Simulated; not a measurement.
Trial structure: AsH3, start shape: T-shaped.

```xyz
4

As    -0.3887     0.0000     0.0000
H     -0.3887     0.0000     1.5547
H     -0.3887     0.0000    -1.5547
H      1.1660     0.0000     0.0000
```
Charge 0, spin multiplicity 1.

Level of theory: PBE-D3(BJ)/def2-TZVP, restricted.

After 6 energy evaluations the energy has fallen by 134.7 kJ/mol and the intended bonds are there, in a shape that is trigonal planar. The end point (D3h): first-order saddle, 1082i cm⁻¹. The lowest imaginary mode moves mainly H2, H3, H4.
Pushed off the saddle, the structure relaxes by a further 167.0 kJ/mol and now the bonds are those of the previous point, in a shape that is pyramidal, angles summing to 273° (now against before: As–H 1.54 against 1.48 Å; sorted bond angles differing by up to 29°). The end point (C3v): minimum.

Final distances As1–H2 1.536 Å, As1–H3 1.536 Å, As1–H4 1.536 Å; angles at As1 91, 91, 91°.

Bonds are judged by distance (1.2 times the sum of covalent radii, 1.32 for bridging hydrogen, 1.5 where pieces are held stiffly; atoms across a flat four-ring of two O, N, S or halogen bridges, and doubly bridged s-block atoms, are not joined).
